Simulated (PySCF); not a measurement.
Radial density of At³⁺ (astatine, charge +3)

M06-2X, [Xe] 4f14 5d10 6s2 6p2, high-spin 3P determinant. Computed with PySCF 2.14 in aug-cc-pVQZ-PP with one added diffuse shell each of s, p, d, f, g type with ECP60MDF (8s8p6d4f3g, 117 functions), with scalar relativity through the core potential. This is the valence pseudo-density: the core potential removes the inner electrons and smooths the orbitals near the nucleus.

| r (bohr) | 4πr²ρ (e/bohr) | 4πr²(ρα − ρβ) |
| --- | --- | --- |
| 0.00475 | 1.250e-05 | 0.0000 |
| 0.00799 | 3.074e-05 | 0.0000 |
| 0.0134 | 6.589e-05 | 0.0000 |
| 0.0226 | 0.0001237 | 0.0000 |
| 0.0380 | 0.0001912 | 0.0000 |
| 0.0640 | 0.0003300 | 0.0000 |
| 0.108 | 0.001307 | 0.0000 |
| 0.181 | 0.01297 | 0.0003 |
| 0.304 | 0.2844 | 0.0053 |
| 0.512 | 7.120 | 0.1321 |
| 0.861 | 24.10 | 0.0611 |
| 1.45 | 8.860 | 0.6422 |
| 2.44 | 1.944 | 1.0429 |
| 4.10 | 0.08003 | 0.0636 |
| 6.89 | 7.530e-05 | 0.0001 |

Energies and moments cover only the electrons outside the core potential. Spin-orbit coupling is strong in this species (close to jj coupling), so the high-spin LS determinant is a model state, not a physical level.

The PySCF run behind this took 14 s (wall time) on one thread of Arm Neoverse N1. The host was shared with other jobs, which can slow a run. Work shared with other runs, such as the integrals, isn't counted.
